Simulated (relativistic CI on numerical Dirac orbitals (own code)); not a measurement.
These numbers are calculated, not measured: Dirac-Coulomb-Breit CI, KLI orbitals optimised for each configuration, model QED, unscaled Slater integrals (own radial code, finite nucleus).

Configuration list (outside the closed core [Ar] 3d10): 4s2.4p6.4d4, 4s2.4p6.4d3.4f, 4s2.4p5.4d5, 4s2.4p5.4d4.4f, 4s.4p6.4d5, 4s.4p6.4d4.4f, 4s2.4p6.4d3.5s, 4s2.4p6.4d2.4f.5s, 4s2.4p6.4d3.5p, 4s2.4p6.4d3.5d, 4s2.4p5.4d4.5s, 4p6.4d5.4f, 4s2.4p6.4d3.5f, 4s.4p6.4d3.4f.5s, 4s2.4p6.4d2.5s.5p, 4s2.4p6.4d3.6s, 4s2.4p6.4d3.6p, 4p6.4d5.5p, 4p6.4d6, 4p5.4d7, 4p5.4d6.4f, 4s2.4p6.4d2.5s2, 4s2.4p6.4d.4f.5s2, 4s2.4p5.4d2.4f.5s2, 4s.4p6.4d2.4f.5s2. Double excitations out of closed p, d and f shells are left out; levels of such configurations are missing from the list, as are those of other unlisted configurations, and high levels can miss mixing partners. These lack a partner that the ground configuration has and come out too high: 4s2.4p5.4d4.5s.

At this charge energies of transitions that change n are usually good to better than 1 %, and those within a shell (Δn = 0) to a few per cent.

Outline of the computed level scheme of Rn XLVII. Lowest level of each configuration: 4s2.4p6.4d4 3P_0 at 0.000 eV; 4s2.4p5.4d5 5D°_4 at 246.991 eV; 4s2.4p6.4d3.4f 3H°_4 at 283.777 eV.

Some strong electric-dipole decays among the lowest 45 levels: 4s2.4p5.4d5 3D°_1 → 4s2.4p6.4d4 3P_0 (2.5e+11 s⁻¹); 4s2.4p5.4d5 5P°_2 → 4s2.4p6.4d4 5D_1 (2.1e+10 s⁻¹); 4s2.4p5.4d5 3D°_1 → 4s2.4p6.4d4 5D_2 (1.0e+10 s⁻¹); 4s2.4p6.4d3.4f 3F°_2 → 4s2.4p6.4d4 5D_1 (8.3e+09 s⁻¹); 4s2.4p5.4d5 3P°_2 → 4s2.4p6.4d4 3F_3 (6.6e+09 s⁻¹); 4s2.4p5.4d5 5D°_4 → 4s2.4p6.4d4 3F_4 (5.9e+09 s⁻¹); 4s2.4p5.4d5 3D°_3 → 4s2.4p6.4d4 5D_2 (3.4e+09 s⁻¹); 4s2.4p5.4d5 3D°_3 → 4s2.4p6.4d4 3F_4 (3.2e+09 s⁻¹).

LS names give the leading component of a level, which can be under half, so a name can repeat, a term be missing and a line seem to break the LS rules.

The run behind this took 18 s on one thread of Arm Neoverse N1. The host was shared with other jobs.
